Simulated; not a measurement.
`C[N](C)[GaH2]` + `[SnH4]` → `[GaH2][SnH3]` + `CNC`  (formal exchange of groups at a Ga–N bond)

Isolated molecules relaxed with PBE0-D4/def2-TZVP; ΔE leaves out vibrations. CCSD(T)/CBS adds triple-zeta CCSD(T) − MP2 to the extrapolated MP2 energy (def2 sets, frozen cores). Functionals use def2-TZVPP. B3LYP here is the variant with VWN-RPA as its local correlation; programs differ in this. Elements past krypton have def2 core potentials. For Ga, Sn outer-core shells are correlated without core-valence functions, which leaves a few kJ/mol of doubt a bond. Scalar relativity is left out up to krypton.

```json
{"level": "B97M-V", "ΔE (kJ/mol)": "15.1"}
{"level": "r2SCANh-D4", "ΔE (kJ/mol)": "3.0"}
{"level": "r2SCAN0-D4", "ΔE (kJ/mol)": "-0.6"}
{"level": "BLYP", "ΔE (kJ/mol)": "-1.8"}
{"level": "B3LYP", "ΔE (kJ/mol)": "-3.8"}
{"level": "CAM-B3LYP", "ΔE (kJ/mol)": "4.3"}
{"level": "CCSD/def2-TZVPP", "ΔE (kJ/mol)": "7.2"}
{"level": "CCSD/CBS(def2)", "ΔE (kJ/mol)": "-0.1"}
```

Q: What does CCSD(T)/CBS give? (An estimate is asked.)

A: The calculation gave: +4.3 kJ/mol. The listed levels differ from it by 10.8, -1.3, -4.9, -6.1, -8.1, 0.0, 2.9, -4.4 kJ/mol.

Largest T1 diagnostic among the species: 0.015.

In def2-TZVPP, CCSD(T) changes the Hartree–Fock value by +21.3 kJ/mol (the triples alone add +4.5 kJ/mol) and MP2 changes it by +23.4 kJ/mol. The D4 term adds +6.9 kJ/mol with B3LYP and +3.6 kJ/mol with PBE0; it sums over pairs of atoms, weighted by their polarisabilities, and B3LYP, whose exchange is more repulsive, gets the larger term.

CCSD(T)/CBS has its own doubt, a few kJ/mol and more with outer-core shells, so smaller differences from it don't rank the levels.

Wall-clock times of runs on species here (5 to 12 atoms): PBE0-D4/def2-TZVPP single point (4 runs), 0.6 to 3.2 s each; r2SCANh-D4/def2-TZVPP single point (4 runs), 1.1 to 5.5 s each; PBE0-D4/def2-TZVP relaxation (4 runs), 2.6 to 25 s each; PBE0-D4/def2-TZVP vibrational analysis (4 runs), 22 s to 2.8 min each. They ran on 2 to 4 threads of various AMD EPYC and Arm Neoverse processors (where recorded). Some hosts were shared with other jobs. The program was a development build.
